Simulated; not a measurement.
[Cr(C6H5Me)2]+ (C₁₄H₁₆Cr⁺), relaxed as a doublet with UKS PBE-D4/def2-SVP, starting from the GFN2-xTB geometry. Force threshold 0.03 eV/Å.

Start:

```
atom    x (Å)    y (Å)    z (Å)
 Cr1  -0.1313   0.0957  -0.1017
  C2  -1.3496  -0.3927   1.7693
  C3  -2.0175  -1.6461   2.2291
  C4  -0.0284  -0.0974   2.1472
  C5   0.5795   1.1110   1.7630
  C6  -0.1489   2.0631   1.0293
  C7  -1.4626   1.7786   0.6374
  C8  -2.0441   0.5442   0.9726
  H9  -2.5168  -1.4651   3.1821
 H10  -2.7714  -1.9741   1.5180
 H11  -1.2956  -2.4444   2.3805
 H12   0.5064  -0.7840   2.7907
 H13   1.5724   1.3496   2.1194
 H14   0.2865   3.0292   0.8130
 H15  -2.0473   2.5243   0.1156
 H16  -3.0777   0.3531   0.7143
 C17   1.6443   0.1781  -1.5407
 C18   2.8783   1.0177  -1.5614
 C19   1.6311  -1.0707  -0.8960
 C20   0.4882  -1.8896  -0.9302
 C21  -0.6474  -1.4828  -1.6511
 C22  -0.6549  -0.2339  -2.2844
 C23   0.4694   0.6051  -2.1975
 H24   3.4892   0.7474  -2.4239
 H25   2.6351   2.0737  -1.6461
 H26   3.4784   0.8581  -0.6691
 H27   2.5333  -1.4319  -0.4195
 H28   0.5213  -2.8760  -0.4878
 H29  -1.4915  -2.1508  -1.7554
 H30  -1.5059   0.0670  -2.8804
 H31   0.4774   1.5437  -2.7364
```

| step | energy (eV) | largest force component (eV/Å) | SCF passes |
| --- | --- | --- | --- |
| 1 | -43157.4738 | 0.669 | 44 |
| 2 | -43158.1157 | 0.259 | 27 |
| 3 | -43158.3124 | 0.109 | 28 |
| 4 | -43158.3241 | 0.044 | 25 |
| 5 | -43158.3257 | 0.023 | 25 |

Force components are those of the run's own axes.

End:

```xyz
31

Cr   -0.1326    0.0968   -0.1033
C    -1.2852   -0.4355    1.6544
C    -1.9348   -1.7200    2.0832
C     0.0709   -0.1369    2.0122
C     0.6915    1.0843    1.6064
C    -0.0340    2.0283    0.8221
C    -1.3815    1.7434    0.4471
C    -1.9965    0.5226    0.8598
H    -2.4411   -1.5682    3.0607
H    -2.7053   -2.0537    1.3621
H    -1.1950   -2.5320    2.2184
H     0.6605   -0.8884    2.5571
H     1.7499    1.2636    1.8423
H     0.4617    2.9373    0.4535
H    -1.9251    2.4322   -0.2146
H    -3.0119    0.2837    0.5117
C     1.5856    0.2165   -1.4204
C     2.8164    1.0769   -1.3967
C     1.5547   -1.0485   -0.7457
C     0.3859   -1.8699   -0.7669
C    -0.7821   -1.4330   -1.4577
C    -0.7736   -0.1717   -2.1259
C     0.3995    0.6420   -2.1040
H     3.4624    0.8196   -2.2634
H     2.5695    2.1528   -1.4782
H     3.4158    0.9153   -0.4803
H     2.4259   -1.3623   -0.1526
H     0.3668   -2.8072   -0.1931
H    -1.7028   -2.0320   -1.4201
H    -1.6902    0.2044   -2.6016
H     0.3748    1.6395   -2.5664
```

By distances, no bond broke or formed. The bond that changes most is Cr1–C7, from 2.27 to 2.14 Å (atoms count from 1).

No frequencies were taken in this run, so the end may be a saddle point.

Run time 14 s (2 threads of AMD EPYC 7R13 on a shared host and a share (18 GiB) of an NVIDIA H100 80GB HBM3), peak host memory 0.97 GiB.
